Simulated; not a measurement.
Start from `BB(N)O` and change one atom or group to get `N#CB(N)O`.

PBE0-D4/def2-TZVP geometries, multiplicity 1. Each molecule was computed in one conformer, which needn't be the lowest.

| property | `BB(N)O` |
| --- | --- |
| ideal-gas entropy at 298 K and 1 bar (rigid rotor, harmonic PBE0-D4/def2-TZVP) / J/(mol·K) | 305 |
| zero-point energy (PBE0-D4/def2-TZVP) / kJ/mol | 173.6 |
| HOMO–LUMO gap (PBE/def2-TZVPP) / eV | 3.32 |
| LUMO energy (B3LYP/def2-TZVPP) / eV | -2.28 |
| HOMO energy (ωB97M-V/def2-TZVPP) / eV | -10.10 |
| LUMO energy (PBE0/def2-TZVPP) / eV | -2.06 |

(1) What does the change do to each property? (Estimate.)

Results:

(1) The calculation gave: 
```
                                                                                  property  `N#CB(N)O`  shift
ideal-gas entropy at 298 K and 1 bar (rigid rotor, harmonic PBE0-D4/def2-TZVP) / J/(mol·K)         306      1
                                            zero-point energy (PBE0-D4/def2-TZVP) / kJ/mol       144.8  -28.8
                                                       HOMO–LUMO gap (PBE/def2-TZVPP) / eV        5.41   2.09
                                                       LUMO energy (B3LYP/def2-TZVPP) / eV       -0.98   1.30
                                                     HOMO energy (ωB97M-V/def2-TZVPP) / eV      -10.96  -0.86
                                                        LUMO energy (PBE0/def2-TZVPP) / eV       -0.75   1.31
```

With PBE0 the HOMO falls by 0.85 eV and the LUMO rises by 1.31 eV, so the gap widens by about 2.16 eV. PBE moves the HOMO by -0.78 eV and ωB97M-V by -0.86 eV. The zero-point energy changes by -28.8 kJ/mol with -3 modes.

B3LYP here is the variant with VWN-RPA as its local correlation; programs differ in this.

Positive LUMOs are unbound, so they and the gaps depend on the basis.

Wall-clock times of runs on species here (8 to 9 atoms): PBE0-D4/def2-TZVPP single point (2 runs), 2 to 2.7 s each; B97M-V/def2-TZVPP single point (2 runs), 6 to 7.5 s each; wB97M-V/def2-TZVPP single point (2 runs), 7 to 10 s each; PBE0-D4/def2-TZVP relaxation (2 runs), 26 to 52 s each; PBE0-D4/def2-TZVP vibrational analysis (2 runs), 77 s to 1.7 min each. They ran on 2 threads of Arm Neoverse V1 or Intel Xeon at 2.8 GHz. The hosts were shared, so the times are rough. The program was a development build.
